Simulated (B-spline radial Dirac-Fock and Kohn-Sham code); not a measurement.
**Subshell photoionisation cross sections of Cm⁵⁺ against photon energy**

System: the Cm⁵⁺ ion, configuration [Rn] 5f5.

Calculated with a radial atomic solver, using independent-particle photoionisation in a Dirac-Hartree-Slater potential with a Latter tail, all multipoles, thresholds from Dirac-Fock ΔSCF. Values are in kb; a dash marks an energy below the computed threshold.

```csv
hν (eV),2p3/2,5p1/2,5p3/2,5f5/2,5f7/2
73.8,–,–,–,5870,7880
277,–,–,–,33.5,52.0
354,–,–,219,67.9,96.7
603,–,24.1,121,68.5,90.7
1170,–,11.9,51.4,23.4,29.9
1980,–,6.80,22.6,6.54,8.18
3030,–,4.06,11.1,1.93,2.38
3730,–,3.04,7.64,1.01,1.23
3770,–,2.99,7.50,0.974,1.19
4570,–,2.25,5.24,0.517,0.629
5520,–,1.68,3.65,0.271,0.327
7020,–,1.13,2.25,0.115,0.137
7960,–,0.905,1.73,0.0720,0.0857
8980,–,0.729,1.34,0.0456,0.0541
11400,–,0.466,0.793,0.0181,0.0212
12700,–,0.377,0.620,0.0118,0.0137
25600,9.20,0.0851,0.112,0.000634,0.000714
26400,8.43,0.0793,0.104,0.000555,0.000625
89700,0.213,0.00383,0.00339,2.46e-06,2.54e-06
155000,0.0384,0.000888,0.000657,2.23e-07,2.21e-07
```

At 155000 eV the multipoles beyond E1 give 45.8 % of 2p3/2, 38.0 % of 5p1/2, 43.8 % of 5p3/2, 82.0 % of 5f5/2, 80.7 % of 5f7/2.

Run: 12 s of CPU time on 1 thread of Neoverse-N1 (shared host), peak memory 0.46 GiB.
